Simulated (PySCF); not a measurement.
Species: C₃H₇FSi.
SMILES with atom numbers: `[CH3:1][C@@H:2]1[SiH2:3][C@H:4]1[F:5]` (hydrogens: H6, H7, H8 on C1; H9 on C2; H10, H11 on Si3; H12 on C4)

Structure used (PBE0-D3(BJ)/def2-SVP), in Å, numbered top down from 1:
```xyz
12
C3H7FSi angstrom
C      1.394   -0.768   -0.016
C      0.168   -0.040    0.481
Si    -1.603   -0.212   -0.127
C     -0.353    1.183   -0.254
F     -0.451    2.342    0.458
H      1.344   -0.946   -1.102
H      1.499   -1.749    0.470
H      2.311   -0.189    0.183
H      0.158    0.143    1.566
H     -1.913   -1.000   -1.348
H     -2.672   -0.140    0.899
H      0.109    1.358   -1.237
```

The closed-shell ground state was solved at several levels (PySCF, density fitting, gas phase, non-relativistic).

```tsv
level	basis functions	total energy (Eh)	HOMO (eV)	LUMO (eV)	gap (eV)	dipole (D)
CAM-B3LYP/def2-SVPD	163	-507.4780	-8.22	0.94	9.16	2.01
PBE/pcSseg-2	285	-507.5086	-5.71	-0.89	4.82	1.68
```

Task: Estimate the row for PBE0/pcSseg-1, a basis of 127 functions; the other rows only guide the guess.

Result: Total energy -507.4128 Eh, HOMO -6.87 eV, LUMO 0.17 eV, gap 7.04 eV, dipole 1.83 D.

Task: Over all these levels, which gives the widest orbital gap and which the narrowest?

Result: CAM-B3LYP/def2-SVPD (range-separated hybrid) has the widest, 9.16 eV, and PBE/pcSseg-2 (GGA) the narrowest, 4.82 eV. Functional and basis both differ between the two, so the spread mixes both effects.

Task: How far do the dipole and the HOMO energy spread over the levels?

Result: The dipole runs from 1.68 to 2.01 D (mean 1.84 D) and the HOMO from -8.22 to -5.71 eV.

Wall-clock times with 12 atoms in the input: PBE0/pcSseg-1 NMR shielding, 9.4 s; PBE/pcSseg-2 NMR shielding, 46 s; TDDFT CAM-B3LYP/def2-SVPD, 53 s. They ran on one thread (processor not recorded). The times give a sense of scale, and aren't a controlled comparison.
